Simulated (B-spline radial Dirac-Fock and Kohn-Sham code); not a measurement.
# Form factor and incoherent scattering function of Mt⁸⁶⁺

System: meitnerium as Mt⁸⁶⁺, configuration [Ar] 3d5 (predicted ground configuration).

Calculated with a radial atomic solver, using configuration-average Dirac-Fock orbitals. f₀ is the Fourier transform of the spherical electron density, S the Waller-Hartree incoherent function, and s = sin θ/λ. The electron scattering factor follows from the Mott-Bethe formula f_e = 0.023934 Å⁻¹·(Z − f₀)/s².

| s (Å⁻¹) | f₀ | S | f_e (Å) |
| --- | --- | --- | --- |
| 0 | 23.000 | 0.000 | – |
| 0.06 | 22.995 | 0.005 | 571.792 |
| 0.07 | 22.993 | 0.007 | 420.101 |
| 0.08 | 22.991 | 0.009 | 321.648 |
| 0.1 | 22.985 | 0.014 | 205.868 |
| 0.13 | 22.975 | 0.024 | 121.830 |
| 0.16 | 22.962 | 0.036 | 80.439 |
| 0.2 | 22.941 | 0.057 | 51.493 |
| 0.25 | 22.908 | 0.089 | 32.968 |
| 0.3 | 22.868 | 0.127 | 22.905 |
| 0.38 | 22.788 | 0.204 | 14.289 |
| 0.47 | 22.677 | 0.310 | 9.353 |
| 0.58 | 22.511 | 0.468 | 6.153 |
| 0.71 | 22.273 | 0.694 | 4.118 |
| 0.88 | 21.897 | 1.047 | 2.692 |
| 1.09 | 21.339 | 1.564 | 1.766 |
| 1.35 | 20.524 | 2.305 | 1.162 |
| 1.67 | 19.369 | 3.326 | 0.769 |
| 2.07 | 17.771 | 4.692 | 0.510 |
| 2.56 | 15.722 | 6.379 | 0.341 |
| 3.17 | 13.267 | 8.342 | 0.228 |
| 3.92 | 10.689 | 10.429 | 0.153 |
| 4.86 | 8.350 | 12.526 | 0.102 |

f₀ starts at the number of electrons, 23, and has fallen to half at s ≈ 3.68 Å⁻¹. The sum of ⟨r²⟩ over the electrons is 0.2004 bohr². For an ion f_e diverges as s goes to zero, because of the net charge.
